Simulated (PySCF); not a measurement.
## Spin–spin couplings to the heavy atom in `[H][Pd-](<-[C-]#[O+])(<-[C-]#[O+])<-[C-]#[O+]`, [C3HO3Pd]-

Geometry:
| atom | x (Å) | y (Å) | z (Å) |
| --- | --- | --- | --- |
| Pd1 | 0.019 | -0.014 | -0.034 |
| H2 | -0.027 | -0.030 | 1.642 |
| C3 | 1.948 | 0.011 | -0.252 |
| O4 | 3.099 | 0.027 | -0.166 |
| C5 | -0.946 | 1.645 | -0.320 |
| O6 | -1.532 | 2.639 | -0.280 |
| C7 | -0.925 | -1.680 | -0.347 |
| O8 | -1.498 | -2.682 | -0.326 |

Total charge -1.

Calculated values (PySCF 2.14 with density-fitted X2C routines): indirect couplings, PBE0/pcJ-1 (dyall-v2z on Pd), no solvent, finite nuclei, PBE0-D3(BJ)/def2-SVP geometry.

Non-relativistic values:
```tsv
coupling	atoms	J (Hz)
1J(105Pd,1H)	Pd1 – H2	-65.0
1J(105Pd,13C)	Pd1 – C3/C5/C7	-96.8
2J(105Pd,17O)	Pd1 – O4/O6/O8	11.2
```

**Question.** What do two-component X2C with spin–orbit coupling give?

**Answer.** 
| coupling | atoms | with spin–orbit (Hz) |
| --- | --- | --- |
| 1J(105Pd,1H) | Pd1 – H2 | -95.3 |
| 1J(105Pd,13C) | Pd1 – C3/C5/C7 | -123.5 |
| 2J(105Pd,17O) | Pd1 – O4/O6/O8 | 11.6 |

The largest listed coupling, 1J(105Pd,13C), ends at 1.28 times its non-relativistic value. Equivalent partners are averaged, as under fast rotation. Couplings to strongly quadrupolar nuclei (105Pd) are seldom resolved in solution.

Timing: of two timed runs behind this (inputs of 8 atoms), the shorter took 2.3 min of wall time and the longer 3.2 min, on one thread of Intel Xeon Platinum 8488C. The hosts were shared with other jobs, which can slow a run.
